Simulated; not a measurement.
The einsteinium ion Es4+, configuration [Hg] 5f9 6p5.5 6f0.5 (fractional occupations, a model configuration).

All-electron calculation, Dirac Kohn-Sham, BLYP, spin-unpolarised, spherical densities, finite nucleus; open shells fill j = l - 1/2 first; Fermi nuclear charge, rms radius 5.85 fm (estimated from 0.836 A^(1/3) + 0.57 fm). Program: a radial shooting solver on a logarithmic mesh with Libxc functionals.

Energy parts (eV):
total: -924292.84
kinetic: 1181339.68
electron-nucleus: -2427053.65
Hartree: 336375.90
exchange-correlation: -14954.78

Orbitals (lengths in bohr, moments of r in powers of bohr; <r^-3> diverges for s and p1/2; r(max) is where P^2 peaks):
[
 {"orbital": "1s1/2", "occ.": "2", "eigenvalue (eV)": "-138648.2", "r(max)": "0.007067", "<r^-3>": "-"},
 {"orbital": "2s1/2", "occ.": "2", "eigenvalue (eV)": "-26685.83", "r(max)": "0.04325", "<r^-3>": "-"},
 {"orbital": "2p1/2", "occ.": "2", "eigenvalue (eV)": "-25839.96", "r(max)": "0.03013", "<r^-3>": "-"},
 {"orbital": "2p3/2", "occ.": "4", "eigenvalue (eV)": "-20289.82", "r(max)": "0.04002", "<r^-3>": "46290"},
 {"orbital": "3s1/2", "occ.": "2", "eigenvalue (eV)": "-6927.740", "r(max)": "0.1226", "<r^-3>": "-"},
 {"orbital": "3p1/2", "occ.": "2", "eigenvalue (eV)": "-6532.172", "r(max)": "0.1129", "<r^-3>": "-"},
 {"orbital": "3p3/2", "occ.": "4", "eigenvalue (eV)": "-5228.997", "r(max)": "0.1323", "<r^-3>": "11860"},
 {"orbital": "3d3/2", "occ.": "4", "eigenvalue (eV)": "-4603.675", "r(max)": "0.1011", "<r^-3>": "2127"},
 {"orbital": "3d5/2", "occ.": "6", "eigenvalue (eV)": "-4351.312", "r(max)": "0.1062", "<r^-3>": "1562"},
 {"orbital": "4s1/2", "occ.": "2", "eigenvalue (eV)": "-1874.296", "r(max)": "0.2719", "<r^-3>": "-"},
 {"orbital": "4p1/2", "occ.": "2", "eigenvalue (eV)": "-1690.147", "r(max)": "0.2670", "<r^-3>": "-"},
 {"orbital": "4p3/2", "occ.": "4", "eigenvalue (eV)": "-1337.971", "r(max)": "0.3039", "<r^-3>": "3260"},
 {"orbital": "4d3/2", "occ.": "4", "eigenvalue (eV)": "-1046.194", "r(max)": "0.2906", "<r^-3>": "557.7"},
 {"orbital": "4d5/2", "occ.": "6", "eigenvalue (eV)": "-983.3160", "r(max)": "0.3008", "<r^-3>": "397.4"},
 {"orbital": "4f5/2", "occ.": "6", "eigenvalue (eV)": "-598.8447", "r(max)": "0.2515", "<r^-3>": "102.6"},
 {"orbital": "4f7/2", "occ.": "8", "eigenvalue (eV)": "-581.4917", "r(max)": "0.2559", "<r^-3>": "94.97"},
 {"orbital": "5s1/2", "occ.": "2", "eigenvalue (eV)": "-467.3486", "r(max)": "0.5543", "<r^-3>": "-"},
 {"orbital": "5p1/2", "occ.": "2", "eigenvalue (eV)": "-391.5423", "r(max)": "0.5657", "<r^-3>": "-"},
 {"orbital": "5p3/2", "occ.": "4", "eigenvalue (eV)": "-300.8745", "r(max)": "0.6392", "<r^-3>": "835.1"},
 {"orbital": "5d3/2", "occ.": "4", "eigenvalue (eV)": "-189.4854", "r(max)": "0.6775", "<r^-3>": "122.5"},
 {"orbital": "5d5/2", "occ.": "6", "eigenvalue (eV)": "-175.9575", "r(max)": "0.7006", "<r^-3>": "85.71"},
 {"orbital": "5f5/2", "occ.": "6", "eigenvalue (eV)": "-53.8507", "r(max)": "0.8282", "<r^-3>": "12.59"},
 {"orbital": "5f7/2", "occ.": "3", "eigenvalue (eV)": "-51.8178", "r(max)": "0.8444", "<r^-3>": "11.38"},
 {"orbital": "6s1/2", "occ.": "2", "eigenvalue (eV)": "-104.8361", "r(max)": "1.153", "<r^-3>": "-"},
 {"orbital": "6p1/2", "occ.": "2", "eigenvalue (eV)": "-81.2935", "r(max)": "1.240", "<r^-3>": "-"},
 {"orbital": "6p3/2", "occ.": "3.5", "eigenvalue (eV)": "-65.2903", "r(max)": "1.430", "<r^-3>": "141.6"},
 {"orbital": "6d3/2", "occ.": "0", "eigenvalue (eV)": "-38.0404", "r(max)": "1.794", "<r^-3>": "13.50"},
 {"orbital": "6d5/2", "occ.": "0", "eigenvalue (eV)": "-36.5680", "r(max)": "1.867", "<r^-3>": "9.346"},
 {"orbital": "6f5/2", "occ.": "0.5", "eigenvalue (eV)": "-17.5426", "r(max)": "3.330", "<r^-3>": "0.8037"},
 {"orbital": "6f7/2", "occ.": "0", "eigenvalue (eV)": "-17.4110", "r(max)": "3.373", "<r^-3>": "0.7690"},
 {"orbital": "7s1/2", "occ.": "0", "eigenvalue (eV)": "-35.5820", "r(max)": "2.565", "<r^-3>": "-"}
]

The highest occupied level is 6f5/2 at -17.543 eV. The configuration is held as typed, so some empty levels lie below it. The density falls to 0.001 e/bohr^3 at r = 3.77 bohr. The electron density at the nucleus is 1.121e+07 e/bohr^3.

The calculation behind this took 0.24 s of wall time on one thread (processor not recorded).
